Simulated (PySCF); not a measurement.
Constitutional and geometric isomers with formula C2H2N2. Gas-phase values, no solvent. Strings in code marks are SMILES.

The vertical ionisation energy (Delta-SCF) from two functionals at the same geometries (B3LYP-D3(BJ)/def2-TZVP), both in PySCF: PBE-D3(BJ)/def2-TZVP and B3LYP-D3(BJ)/def2-TZVP. B3LYP has the VWN-RPA correlation part, as in Gaussian. Delta-SCF ions had no search for a lower state. 

```tsv
species	PBE-D3(BJ)/def2-TZVP (eV)	B3LYP-D3(BJ)/def2-TZVP (eV)
`C(#N)N=C`	10.77	10.96
`N=C=C=N`	8.54	8.76
`[H]/N=c1\cn1`	9.65	9.92
```

Over these rows, drawn at random from the members with no instability flagged (it was tested for open shells, ions and some series alone), PBE minus B3LYP-D3(BJ): mean -0.22 eV, from -0.26 eV to -0.19 eV.
